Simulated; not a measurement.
The numbers below are computed, except where a source is named.
All-electron atom: the iridium ion Ir11+ in [Kr] 4d10 4f14 5s2 5p(1/2: 2, 3/2: 2). Code: a radial shooting solver on a logarithmic mesh with Libxc functionals. Model: Dirac Kohn-Sham, relativistic LDA (MacDonald-Vosko exchange, VWN5 correlation), spin-unpolarised, spherical densities, finite nucleus; Fermi nuclear charge, rms radius 5.4032 fm.

Spin-orbit splittings of the eigenvalues, e(l+1/2) - e(l-1/2), with zeta = 2 splitting/(2l+1) and mean radii in bohr:

shell  occ.  splitting (eV)  zeta (eV)  <r> j=l-1/2  <r> j=l+1/2
2p        6            1606       1071      0.06039      0.06865
3p        6           352.2      234.8       0.1806       0.1958
3d       10           76.62      30.65       0.1707       0.1753
4p        6           83.77      55.85       0.4272       0.4607
4d       10           15.69      6.276       0.4709       0.4819
4f       14           3.222     0.9205       0.5177       0.5242
5p        4           16.98      11.32       0.9828        1.048

Cost: the run behind this took 0.16 s (wall time) on one thread (processor not recorded).
